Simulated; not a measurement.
# One elementary step

Start structure (C₂H₈OSi, closed shell), relaxed at PBE0-D4/def2-TZVP:

```csv
atom,x (Å),y (Å),z (Å)
Si1,0.4084,0.6039,1.9292
O2,0.4304,0.5108,0.2904
C3,-0.3472,-0.4280,-0.4289
C4,-0.1017,-0.2514,-1.9060
H5,-0.3774,0.7567,-2.2214
H6,-0.9633,0.9056,2.4280
H7,1.3404,1.6923,2.3029
H8,0.8449,-0.6825,2.5425
H9,-0.0817,-1.4477,-0.1185
H10,-1.4119,-0.2833,-0.2004
H11,0.9532,-0.4076,-2.1394
H12,-0.6942,-0.9689,-2.4785
```

The step: C₂H₈OSi (CCO[SiH3]) → SiH₄O ([OH][SiH3]) + C₂H₄ (C=C); bonds formed: O2–H5; bonds broken: O2–C3, C4–H5. Program: an electronic-structure code. Basis: def2-TZVPP and def2-QZVPP. Cores are frozen in the correlated methods. Extrapolation: Hartree–Fock as exp(−7.88 √X), correlation as X^−2.97. Energies below are by CCSD(T) at an estimated basis limit (MP2 extrapolated from triple and quadruple zeta, plus CCSD(T) − MP2 in triple zeta).

Question: What are the electronic barrier and the energy of the step, from the start structure to the end structure? (An estimate is asked for; the value comes from the calculation.)

Answer: The calculation gives: Barrier 68.82 kcal/mol; step energy 11.95 kcal/mol (uphill); reverse barrier, their difference, 56.87 kcal/mol. Barrier and step energy count from the start structure, the reverse barrier from the end structure.

The saddle point: One imaginary mode of 1861i cm⁻¹.
```json
{"pair": "O2–H5", "start (Å)": "2.65", "saddle (Å)": "1.32", "end (Å)": "0.96"}
{"pair": "O2–C3", "start (Å)": "1.42", "saddle (Å)": "1.96", "end (Å)": "3.31"}
{"pair": "C4–H5", "start (Å)": "1.09", "saddle (Å)": "1.34", "end (Å)": "2.38"}
```

Zero-point energy (harmonic, PBE0-D4): ZPE is 59.96 kcal/mol at the start and 54.83 kcal/mol at the saddle, so the barrier goes from 68.82 to 63.69 kcal/mol.

T1 diagnostic: at most 0.020.

Labels in which every atom is bracketed show which atoms are joined, not bond orders.

For scale, one of the runs: CCSD(T)/def2-TZVPP, 247 basis functions, launched by `dft run in.yaml --threads 4 --pin off --events-out ev --progress --plain --max-ram 9574MiB`. Time: 2.1 min of wall clock on 4 CPU threads of an Arm Neoverse V1; the host was shared. Peak host memory: 5.1 GiB.
